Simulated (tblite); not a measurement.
C$_{5}$H$_{16}$N$_{3}$Si (SMILES C[N][SiH](N(C)C)N(C)C), doublet, at a GFN2-xTB geometry; GFN1-xTB (tblite).

Here is a job for tblite.
```
$ tblite run mol.xyz --method gfn1 --charge 0 --spin 1 --etemp 2000 --json tblite.json --no-restart

# file mol.xyz
25

C     -0.58603532     2.84199175    -0.30860513
N     -0.77325389     1.45884864    -0.49758314
Si    -0.31609404     0.18977654     0.48854006
N     -0.99614097    -1.21302385    -0.25631308
C     -2.27601054    -1.13612976    -0.89264503
C     -0.69106025    -2.51509937     0.25636449
N      1.42787167    -0.04160229     0.38868197
C      2.03486924    -0.60846799    -0.77782973
C      2.26430076     0.89217977     1.06958990
H     -1.03280564     3.22133306     0.61865679
H     -1.00804880     3.37977101    -1.16277992
H      0.48553630     3.08491704    -0.26505166
H     -0.50377803     0.17048094     1.95346205
H     -3.09516787    -1.31053872    -0.18244848
H     -2.34861457    -1.88699442    -1.68515268
H     -2.38761198    -0.14248525    -1.31535587
H     -1.43316647    -2.84431024     0.99642341
H      0.28743743    -2.50214945     0.72777611
H     -0.68498878    -3.24950187    -0.55665588
H      2.86037887    -1.26862737    -0.48826881
H      1.29058861    -1.18251521    -1.32089627
H      2.44030214     0.16610693    -1.43958838
H      1.77538119     1.22025957     1.98306097
H      2.46947953     1.77831940     0.45142311
H      3.22467401     0.43265941     1.32108733
```

Write the output that tblite gives for this input, abridged.


```
xTB calculator
 | screened Coulomb repulsion
 | Coulomb electrostatics
 |  * isotropic Klopman-Ohno-Mataga-Nishimoto electrostatics
 |  * onsite third-order electrostatics
 | DFT-D3(BJ) dispersion correction

halogen bonding energy    0.0000000000000E+00 Eh
repulsion energy          3.6120839726575E-01 Eh
dispersion energy        -1.2191998316313E-02 Eh
number of electrons       5.5000000000000E+01 e
integral cutoff           2.8146159136829E+01 bohr

------------------------------------------------------------
  cycle        total energy    energy error   density error
------------------------------------------------------------
      1     -30.39935448481  -3.0748371E+01   5.7641304E-01
      2     -30.57051959611  -1.7116511E-01   3.3162125E-01
      3     -30.45576658569   1.1475301E-01   1.9978654E-01
      4     -30.61669721818  -1.6093063E-01   5.1722215E-02
      5     -30.62841737579  -1.1720158E-02   1.0877493E-02
      6     -30.62927503487  -8.5765908E-04   4.3734188E-03
      7     -30.62939738150  -1.2234663E-04   1.8952796E-03
      8     -30.62942131524  -2.3933737E-05   6.2527966E-04
      9     -30.62942111098   2.0425945E-07   5.0350372E-04
     10     -30.62942326870  -2.1577204E-06   1.0704585E-04
     11     -30.62942334151  -7.2811165E-08   2.1466290E-05
     12     -30.62942334512  -3.6048462E-09   3.7933780E-06
------------------------------------------------------------

electronic energy        -3.0978439744065E+01 Eh
total energy             -3.0629423345116E+01 Eh

Post processing:
 | Mayer-Wiberg bond orders

[Info] JSON dump of results written to 'tblite.json'
```
